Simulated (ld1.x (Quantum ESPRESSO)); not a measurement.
# astatine (At): excitation energies, all-electron against TM

* Element: astatine (At)
* Generator: ld1.x (Quantum ESPRESSO) 7.5
* Type: norm-conserving Troullier–Martins (Kleinman–Bylander form)
* Functional: Wu–Cohen
* Relativity: fully relativistic
* Frozen core: [Xe]
* Valence charge: 31
* Reference configuration: 4f14 5d10 6s2 6p3 (charge +2)
* Partial waves: 6s (bound): rc 1.60 bohr; 6p (bound): rc 2.20 bohr; 5d (bound): rc 1.75 bohr; 4f (bound): rc 0.80 bohr
* Local potential: all-electron potential smoothed inside 0.95 bohr (lloc = -1)
* Core correction: Bessel-smoothed model core inside 0.40 bohr

Open shells are filled in proportion to 2j + 1 (rel_dist='average').

Energies are relative to the spin-unpolarised reference configuration 4f14 5d10 6s2 6p3; without spin polarisation the order of configurations can differ from experiment. Not all tests gave a result: 2 of 7 tests not solved or not reliable. Left out of the table: 4f13 5d10 6s2 6p5 (solver errors, printed error -11409 eV); 4f14 5d10 6s2 6p5.3 (solver errors, printed error +23 meV).

```tsv
valence configuration	charge	ΔE all-electron (eV)	error AE − PS (meV)
4f14 5d10 6s2 6p5	0	-29.744	+19
4f14 5d10 6s2 6p2	+3	27.989	+4.0
4f14 5d9 6s2 6p6	0	4.436	-365
4f14 5d10 6s2 6p4.5	+0.5	-25.354	+11
```

Problem. What are ΔE and the potential's error for 4f14 5d10 6s2 6p4?

Solution. ΔE = -19.005 eV all-electron; the error (AE − PS) is +5.3 meV.

A Bessel basis up to 400 Ry misses an occupied level by 0.67 Ry, so cutoffs were not judged. Note: ghost states, extra bound levels that the all-electron valence spectrum of the same l lacks: s at -543.5 eV, p3/2 at -315.6 eV, p1/2 at -293.4 eV, s at -54.7 eV (other channels not judged).

Cost: the calculation behind this took 5.9 s (wall time) on one thread (processor not recorded).
